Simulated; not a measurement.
Results of a calculation; reference values are marked as such.
Charge is removed step by step from the 6s down level of Pa+, starting from [Xe] 4f14 5d10 5f2 6s(up 1, down 1) 6p6 7s2. Code: a radial shooting solver on a logarithmic mesh with Libxc functionals. Model: scalar-relativistic Kohn-Sham, r2SCAN, spin-polarised, spherical densities, finite nucleus; open shells are filled with parallel spins first (spin-orbit coupling, left out, can overturn this in heavy ions); meta-GGA in the generalised Kohn-Sham scheme; Fermi nuclear charge, rms radius 5.6995 fm.

removed (e)  E - E(0) (eV)  eigenvalue (eV)  E minus straight line (eV)
0                    0.000          -53.355                       0.000
0.125                6.743          -54.631                      -0.570
0.25                13.646          -55.920                      -0.979
0.375               20.711          -57.219                      -1.227
0.5                 27.939          -58.528                      -1.311
0.625               35.331          -59.844                      -1.232
0.75                42.887          -61.169                      -0.988
0.875               50.610          -62.501                      -0.577
1                   58.500          -63.841                       0.000

Removing the whole electron costs 58.500 eV by Delta-SCF, against 53.355 eV from minus the eigenvalue at the starting occupation. Slater's transition state (half an electron removed) gives 58.528 eV. Integrating minus the eigenvalue over the occupation (Janak's theorem) gives 58.550 eV. In this scalar-relativistic scheme the density is built from large components alone, so the theorem holds only approximately. The mean slope of the eigenvalue, de/dn, is 10.5 eV per electron.

Timing: 9 timed runs behind this took 0.34 to 0.37 s of wall time each (median 0.36 s), on one thread (processor not recorded).
